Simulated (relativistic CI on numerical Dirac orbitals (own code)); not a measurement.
# Line list: Electric-dipole lines, Cm35+

Method of calculation: Dirac-Coulomb-Breit CI, separate exchange-only KLI orbitals for each configuration, model QED (radiative potential, 1s self-energy scaled to tabulated hydrogen-like ionisation energies), unscaled Slater integrals (own radial code, finite nucleus).

Configuration list (outside the closed core [Kr]): 4d¹⁰4f¹⁴5s, 4d¹⁰4f¹⁴5p, 4d¹⁰4f¹⁴5d, 4d¹⁰4f¹³5s², 4d¹⁰4f¹⁴5f, 4d¹⁰4f¹³5s5p, 4d¹⁰4f¹⁴5g, 4d¹⁰4f¹³5s5d, 4d¹⁰4f¹⁴6s, 4d⁹4f¹⁴5s², 4d¹⁰4f¹⁴6p, 4d¹⁰4f¹³5s5f, 4d¹⁰4f¹⁴6d, 4d¹⁰4f¹³5s6s, 4d⁹4f¹⁴5s5p, 4d¹⁰4f¹⁴6f, 4d¹⁰4f¹⁴7s, 4d¹⁰4f¹³5s6p. Double excitations out of closed p, d and f shells are left out; levels of such configurations are missing from the list, as are those of other unlisted configurations, and high levels can miss mixing partners.

```
λ vac (Å)                      Lower                      Upper   A (s⁻¹)  E lower (eV)  E upper (eV)
   28.607     4d¹⁰4f¹³5s² ²F°5/2 [5]      4d⁹4f¹⁴5s² ²D3/2 [79]  4.96e+12       216.301       649.707
   28.654    4d¹⁰4f¹³5s5p ²G7/2 [11]   4d⁹4f¹⁴5s5p ²F°5/2 [137]  4.68e+12       289.765       722.452
   31.558     4d¹⁰4f¹³5s² ²F°7/2 [4]      4d⁹4f¹⁴5s² ²D5/2 [75]  3.80e+12       201.400       594.283
   31.598     4d¹⁰4f¹³5s5p ²G7/2 [7]   4d⁹4f¹⁴5s5p ²F°5/2 [106]  3.36e+12       274.552       666.934
   31.622     4d¹⁰4f¹³5s5p ⁴D7/2 [6]    4d⁹4f¹⁴5s5p ⁴P°5/2 [90]  3.76e+12       268.783       660.865
   31.638     4d¹⁰4f¹³5s5p ²G9/2 [8]   4d⁹4f¹⁴5s5p ²F°7/2 [104]  3.44e+12       274.633       666.522
   31.651   4d¹⁰4f¹³5s5p ⁴G11/2 [16]   4d⁹4f¹⁴5s5p ⁴F°9/2 [150]  2.88e+12       367.297       759.015
   55.035     4d¹⁰4f¹³5s5p ⁴D7/2 [6]   4d¹⁰4f¹³5s5d ⁴F°7/2 [37]  8.71e+11       268.783       494.064
   55.296     4d¹⁰4f¹³5s5p ⁴D7/2 [6]   4d¹⁰4f¹³5s5d ²H°9/2 [35]  7.31e+11       268.783       493.001
   55.568    4d¹⁰4f¹³5s5p ⁴G5/2 [10]   4d¹⁰4f¹³5s5d ⁴H°7/2 [42]  1.01e+12       283.918       507.039
   55.676     4d¹⁰4f¹³5s5p ²G7/2 [7]   4d¹⁰4f¹³5s5d ²G°7/2 [41]  6.90e+11       274.552       497.242
   55.788     4d¹⁰4f¹³5s5p ²G7/2 [7]   4d¹⁰4f¹³5s5d ⁴F°9/2 [40]  6.00e+11       274.552       496.794
   56.332    4d¹⁰4f¹³5s5p ²G7/2 [11]   4d¹⁰4f¹³5s5d ²H°9/2 [48]  1.20e+12       289.765       509.862
   56.372     4d¹⁰4f¹³5s5p ²G9/2 [8]  4d¹⁰4f¹³5s5d ⁴H°11/2 [38]  1.25e+12       274.633       494.573
   56.988      4d¹⁰4f¹⁴5p ²P°1/2 [2]      4d¹⁰4f¹⁴5d ²D3/2 [14]  1.15e+12        76.964       294.528
   68.153     4d¹⁰4f¹³5s² ²F°7/2 [4]    4d¹⁰4f¹³5s5p ²F7/2 [25]  1.02e+12       201.400       383.321
   68.185     4d¹⁰4f¹³5s² ²F°5/2 [5]    4d¹⁰4f¹³5s5p ²F5/2 [31]  1.02e+12       216.301       398.137
   68.962     4d¹⁰4f¹³5s² ²F°5/2 [5]    4d¹⁰4f¹³5s5p ²G7/2 [30]  9.60e+11       216.301       396.088
   69.124     4d¹⁰4f¹³5s² ²F°7/2 [4]    4d¹⁰4f¹³5s5p ²G9/2 [22]  9.12e+11       201.400       380.766
   69.342     4d¹⁰4f¹³5s² ²F°7/2 [4]    4d¹⁰4f¹³5s5p ²D5/2 [21]  8.84e+11       201.400       380.200
   69.508     4d¹⁰4f¹³5s² ²F°5/2 [5]    4d¹⁰4f¹³5s5p ²D3/2 [29]  9.02e+11       216.301       394.674
   70.853       4d¹⁰4f¹⁴5s ²S1/2 [1]      4d¹⁰4f¹⁴5p ²P°3/2 [3]  6.19e+11         0.000       174.988
   75.803  4d¹⁰4f¹³5s5d ⁴H°11/2 [38]   4d¹⁰4f¹³5s5f ⁴I13/2 [84]  7.48e+11       494.573       658.134
   81.899  4d¹⁰4f¹³5s5d ⁴H°13/2 [47]   4d¹⁰4f¹³5s5f ⁴I15/2 [91]  6.73e+11       509.714       661.100
   82.739      4d¹⁰4f¹⁴5d ²D5/2 [15]     4d¹⁰4f¹⁴5f ²F°7/2 [33]  6.64e+11       312.346       462.196
   86.951    4d¹⁰4f¹³5s5p ⁴F9/2 [20]  4d¹⁰4f¹³5s5d ⁴G°11/2 [53]  3.87e+11       370.412       513.004
   87.057   4d¹⁰4f¹³5s5p ⁴G11/2 [16]  4d¹⁰4f¹³5s5d ⁴H°13/2 [47]  4.86e+11       367.297       509.714
   87.142    4d¹⁰4f¹³5s5p ²G9/2 [26]  4d¹⁰4f¹³5s5d ²H°11/2 [65]  4.70e+11       383.847       526.125
   90.263      4d¹⁰4f¹⁴5p ²P°3/2 [3]      4d¹⁰4f¹⁴5d ²D5/2 [15]  4.41e+11       174.988       312.346
   91.765    4d¹⁰4f¹³5s5p ²G9/2 [22]  4d¹⁰4f¹³5s5d ²H°11/2 [57]  3.71e+11       380.766       515.877
```

Terms are leading LS components. Brackets give the number of a level in order of energy, since labels repeat. The list gives strong lines, with weight on those to low levels, without lines whose two gauges differ by over a factor of 2.5. Levels whose partners in the same complex of configurations lie outside the list can be far off, and so can their lines. Rates are taken at the computed energies, electric ones in the length gauge.

At this charge energies of transitions that change n are usually good to better than 1 %, and those within a shell (Δn = 0) to a few per cent.

**Question.** From the table, what is the radiative lifetime of 4d⁹4f¹⁴5s² ²D3/2?

**Answer.** The listed rates from this level add up to about 4.96e+12 s⁻¹, 100 % of its decay; with all channels τ = 2.01e-13 s.

LS names give the leading component of a level, which can be under half, so a name can repeat, a term be missing and a line seem to break the LS rules.

Cost: the run behind this took 1.4 s of wall time on one thread of Arm Neoverse V1. The host was shared with other jobs.
